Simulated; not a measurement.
Values are calculated unless marked as measured or tabulated.
The ytterbium ion Yb4+, 66 electrons, occupied as [Xe] 4f11 6s1 (not the ground configuration).

Code: a radial shooting solver on a logarithmic mesh with Libxc functionals. Model: Dirac Kohn-Sham, exchange-only LDA, spin-unpolarised, spherical densities, point nucleus; open shells are shared between the two j in proportion to 2j + 1.

Energy parts (eV):
| part | energy |
|---|---|
| total | -382482.47 |
| kinetic | 425109.55 |
| electron-nucleus | -946089.80 |
| Hartree | 146012.27 |
| exchange | -7514.49 |

Orbitals (lengths in bohr, moments of r in powers of bohr; <r^-3> diverges for s and p1/2):
orbital     occ.  eigenvalue (eV)  <r^-3>       <r^4>
1s1/2          2        -61179.57       -   7.571e-07
2s1/2          2        -10416.58       -   0.0001159
2p1/2          2        -9940.851       -  0.00007050
2p3/2          4        -8895.187   13460  0.00009824
3s1/2          2        -2402.206       -    0.004361
3p1/2          2        -2192.029       -    0.003888
3p3/2          4        -1970.248    2969    0.004975
3d3/2          4        -1611.500   508.6    0.003453
3d5/2          6        -1563.035   440.7    0.003724
4s1/2          2        -526.9164       -      0.1040
4p1/2          2        -441.8066       -      0.1152
4p3/2          4        -390.8252   682.9      0.1476
4d3/2          4        -250.4503   101.5      0.1961
4d5/2          6        -241.0686   86.32      0.2122
5s1/2          2        -109.9790       -       3.112
5p1/2          2         -84.6808       -       4.626
5p3/2          4         -76.8166   104.6       6.017
4f5/2    4.71429         -68.5926   14.74      0.7153
4f7/2    6.28571         -67.0374   14.13      0.7583
6s1/2          1         -36.3452       -       76.66

The highest occupied level is 6s1/2 at -36.345 eV. The density falls to 0.001 e/bohr^3 at r = 3.69 bohr. Summed over all electrons, <r^2> = 34.98 bohr^2, which gives a Langevin (diamagnetic) susceptibility term of -27.7 x 10^-6 cm^3/mol.

Time and hardware: the calculation behind this took 0.21 s (wall time) on one thread (processor not recorded).
